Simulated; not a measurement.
Several starts with the same atoms were relaxed. AsH3. Multiplicity 1 throughout.

Calculation: frozen-core CCSD(T)/def2-TZVP, restricted.

```tsv
	start	first stationary point	final structure	point group	ΔE (kcal/mol)
A	T-shaped	first-order saddle (D3h; trigonal planar; against the end: As–H 1.47 against 1.52 Å; sorted bond angles differing by up to 28°)	same bonds, pyramidal, angles summing to 277°	C3v	0.0
B	pyramidal, angles summing to 284°	minimum	same bonds, pyramidal, angles summing to 277°	C3v	0.0
C	trigonal planar	first-order saddle (D3h; trigonal planar; against the end: As–H 1.47 against 1.52 Å; sorted bond angles differing by up to 28°)	same bonds, pyramidal, angles summing to 277°	C3v	0.0
```

A symmetric start tends to keep its symmetry and may stop on a saddle point; such points were followed down their imaginary modes. ΔE is the electronic energy of the final structure above the lowest one found. Bonds are judged by distance (1.2 times the sum of covalent radii, 1.32 for bridging hydrogen, 1.5 where pieces are held stiffly; atoms across a flat four-ring of two O, N, S or halogen bridges, and doubly bridged s-block atoms, are not joined). These are local relaxations, not a global search.
